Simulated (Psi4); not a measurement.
H$_{3}$Si, charge +1, singlet, at a GFN2-xTB geometry (a state made from the parent by changing its charge); CISD/def2-SV(P) in Psi4.

Psi4 was given this input:
```
memory 2 GB

molecule mol {
1 1
  Si    0.000000   -0.000000   -0.000000
  H    -0.002251    1.464875   -0.010359
  H     1.269051   -0.730793   -0.037721
  H    -1.266800   -0.734083    0.048080
}

set basis def2-sv(p)
set reference rhf

energy('cisd')
print_variables()
```

### Question
Write the output that Psi4 gives for this input, abridged.

### Answer

```
   => Loading Basis Set <=

    Name: DEF2-SV(P)
    Role: ORBITAL
    Keyword: BASIS

         ---------------------------------------------------------
                                   SCF
               by Justin Turney, Rob Parrish, Andy Simmonett
                          and Daniel G. A. Smith
                              RHF Reference
         ---------------------------------------------------------

  ==> Geometry <==

    Molecular point group: c1
    Full point group: C1

    Geometry (in Angstrom), charge = 1, multiplicity = 1:

       Center              X                  Y                   Z               Mass
    ------------   -----------------  -----------------  -----------------  -----------------
         SI           0.000000000000     0.000000032510     0.000000000000    27.976926534650
         H           -0.002251000000     1.464875032510    -0.010359000000     1.007825032230
         H            1.269051000000    -0.730792967490    -0.037721000000     1.007825032230
         H           -1.266800000000    -0.734082967490     0.048080000000     1.007825032230

  Running in c1 symmetry.

  Rotational constants: A =      5.19632  B =      5.19632  C =      2.59816 [cm^-1]
  Rotational constants: A = 155781.88525  B = 155781.80228  C =  77890.92188 [MHz]
  Nuclear repulsion =   15.797523024229255

  Charge       = 1
  Multiplicity = 1
  Electrons    = 16
  Nalpha       = 8
  Nbeta        = 8

  ==> Algorithm <==

  SCF Algorithm Type is PK.
  DIIS enabled.
  MOM disabled.
  Fractional occupation disabled.
  Guess Type is SAD.
  Energy threshold   = 1.00e-08
  Density threshold  = 1.00e-08
  Integral threshold = 1.00e-12

  ==> Primary Basis <==

  Basis Set: DEF2-SV(P)
    Blend: DEF2-SV(P)
    Number of shells: 14
    Number of basis functions: 24
    Number of Cartesian functions: 25
    Spherical Harmonics?: true
    Max angular momentum: 2

  ==> Integral Setup <==

  Using in-core PK algorithm.
   Calculation information:
      Number of atoms:                   4
      Number of AO shells:              14
      Number of primitives:             30
      Number of atomic orbitals:        25
      Number of basis functions:        24

      Integral cutoff                 1.00e-12
      Number of threads:                 1

  Performing in-core PK
  Using 90300 doubles for integral storage.
  We computed 5565 shell quartets total.
  Whereas there are 5565 unique shell quartets.

  ==> DiskJK: Disk-Based J/K Matrices <==

    J tasked:                  Yes
    K tasked:                  Yes
    wK tasked:                  No
    Schwarz Cutoff:          1E-12

  Minimum eigenvalue in the overlap matrix is 2.9308485264E-02.
  Reciprocal condition number of the overlap matrix is 7.8529268986E-03.
    Using symmetric orthogonalization.

  ==> Pre-Iterations <==

  SCF Guess: Superposition of Atomic Densities via on-the-fly atomic UHF (no occupation information).

   -------------------------
    Irrep   Nso     Nmo
   -------------------------
     A         24      24
   -------------------------
    Total      24      24
   -------------------------

  ==> Iterations <==

                        Total Energy        Delta E     RMS |[F,P]|

   @RHF iter SAD:  -290.02043593140957   -2.90020e+02   0.00000e+00
   @RHF iter   1:  -290.21646735203080   -1.96031e-01   6.89831e-03 ADIIS/DIIS
   @RHF iter   2:  -290.24590470910971   -2.94374e-02   1.30344e-03 ADIIS/DIIS
   @RHF iter   3:  -290.24695432613919   -1.04962e-03   2.64576e-04 ADIIS/DIIS
   @RHF iter   4:  -290.24701174847627   -5.74223e-05   5.88428e-05 DIIS
   @RHF iter   5:  -290.24701500961652   -3.26114e-06   5.23552e-06 DIIS
   @RHF iter   6:  -290.24701503361155   -2.39950e-08   4.64743e-07 DIIS
   @RHF iter   7:  -290.24701503378537   -1.73827e-10   3.88202e-08 DIIS
   @RHF iter   8:  -290.24701503378662   -1.25056e-12   3.19715e-09 DIIS
  Energy and wave function converged.

  ==> Post-Iterations <==

    Orbital Energies [Eh]
    ---------------------

    Doubly Occupied:

[...]
    Virtual:

[...]
      24A      0.860559

    Final Occupation by Irrep:
              A
    DOCC [     8 ]
    NA   [     8 ]
    NB   [     8 ]

  @RHF Final Energy:  -290.24701503378662

   => Energetics <=

    Nuclear Repulsion Energy =             15.7975230242292550
    One-Electron Energy =                -428.4577153361396995
    Two-Electron Energy =                 122.4131772781238396
    Total Energy =                       -290.2470150337866244

Computation Completed

Properties will be evaluated at   0.000000,   0.000000,   0.000000 [a0]

Properties computed using the SCF density matrix

 Multipole Moments:

 ------------------------------------------------------------------------------------
     Multipole            Electronic (a.u.)      Nuclear  (a.u.)        Total (a.u.)
 ------------------------------------------------------------------------------------

 L = 1.  Multiply by 2.5417464519 to convert [e a0] to [Debye]
 Dipole X            :         -0.0000000            0.0000000           -0.0000000
 Dipole Y            :          0.0000012           -0.0000008            0.0000004
 Dipole Z            :          0.0000000            0.0000000            0.0000000
 Magnitude           :                                                    0.0000004

 ------------------------------------------------------------------------------------

 MINTS: Wrapper to libmints.
   by Justin Turney

   Calculation information:
      Number of threads:                 1
      Number of atoms:                   4
      Number of AO shells:              14
      Number of SO shells:              14
      Number of primitives:             30
      Number of atomic orbitals:        25
      Number of basis functions:        24

      Number of irreps:                  1
      Integral cutoff                 1.00e-12
      Number of functions per irrep: [  24 ]

 OEINTS: Overlap, kinetic, potential, dipole, and quadrupole integrals
         stored in file 35.

      Computed 32465 non-zero two-electron integrals.
        Stored in file 33.

        ==> Transform all two-electron integrals <==

	Presorting SO-basis two-electron integrals.
	Sorting File: SO Ints (nn|nn) nbuckets = 1
	Constructing frozen core operators
	Starting first half-transformation.
	Sorting half-transformed integrals.
	First half integral transformation complete.
	Starting second half-transformation.
	Two-electron integral transformation complete.

        **********************************************************
        *                                                        *
        *                   CCSD Integral Sort                   *
        *                                                        *
        **********************************************************

        CC integral sort will use                      0.85 mb

        Number of (ab|cd) temporary files:                2
        Number of (ab|ci) temporary files:                3
        Starting temporary file number:                 270

        *******************************************************
        *                                                     *
        *                        CISD                         *
        *      Singles Doubles Configuration Interaction      *
        *                                                     *
        *                   Eugene DePrince                   *
        *                                                     *
        *******************************************************

  ==> Input parameters <==

        Freeze core orbitals?                  no
        Use frozen natural orbitals?           no
        r_convergence:                  1.000e-07
        e_convergence:                  1.000e-06
        Number of DIIS vectors:                 8
        Number of frozen core orbitals:         0
        Number of active occupied orbitals:     8
        Number of active virtual orbitals:     16
        Number of frozen virtual orbitals:      0

  ==> Memory <==

        minimum memory requirements for QCISD =         0.38 mb
        (T) algorithm:                                  0.33 mb (low-memory)
        memory requirements for QCISD(T) =              0.33 mb

  ==> Define tiling <==

        v(ab,cd) diagrams will be evaluated in   1 blocks.
        v(ab,ci) diagrams will be evaluated in   1 blocks over ov2.
        v(ab,ci) diagrams will be evaluated in   1 blocks over ov.

  Allocate cpu memory (     0.63 mb).....done.
  Initialize cpu memory..................done.

  Begin CISD iterations

   Iter  DIIS          Energy       d(Energy)          |d(T)|     time
      0   0 1   -0.0708051557   -0.0708051557    0.1677675987        0
      1   1 1   -0.0836314950   -0.0128263393    0.0403650329        0
      2   2 1   -0.0884384824   -0.0048069874    0.0150942720        0
      3   3 1   -0.0891978519   -0.0007593695    0.0031008771        0
      4   4 1   -0.0892309665   -0.0000331146    0.0007203816        0
      5   5 1   -0.0892326320   -0.0000016655    0.0002173441        0
      6   6 1   -0.0892327911   -0.0000001591    0.0000397148        0
      7   7 1   -0.0892327970   -0.0000000059    0.0000096083        0
      8   8 1   -0.0892327974   -0.0000000004    0.0000025361        0
      9   8 2   -0.0892327974   -0.0000000000    0.0000005689        0
     10   8 3   -0.0892327974   -0.0000000000    0.0000001394        0
     11   8 4   -0.0892327974   -0.0000000000    0.0000000346        0

  CISD iterations converged!

  CISD variational energy:      -0.089232797433
  CISD transition energy:       -0.089232798229

        OS SCS-MP2 correlation energy:          -0.075503803033
        SS SCS-MP2 correlation energy:          -0.002628439941
        SCS-MP2 correlation energy:             -0.078132242974
      * SCS-MP2 total energy:                 -290.325147276761

        OS MP2 correlation energy:              -0.062919835861
        SS MP2 correlation energy:              -0.007885319823
        MP2 correlation energy:                 -0.070805155684
      * MP2 total energy:                     -290.317820189471

        OS CISD correlation energy:             -0.080449408293
        SS CISD correlation energy:             -0.008783389936
        CISD correlation energy:                -0.089232797433
      * CISD total energy:                    -290.336247831220

  Total time for CISD iterations:       0.04 s (user)
                                        0.05 s (system)
                                           0 s (total)

  Time per iteration:                   0.00 s (user)
                                        0.00 s (system)
                                        0.00 s (total)

  Variable Map:
  ----------------------------------------------------------------------------
[...]
  Array Variable Map:
  ----------------------------------------------------------------------------
[...]
[...]
```
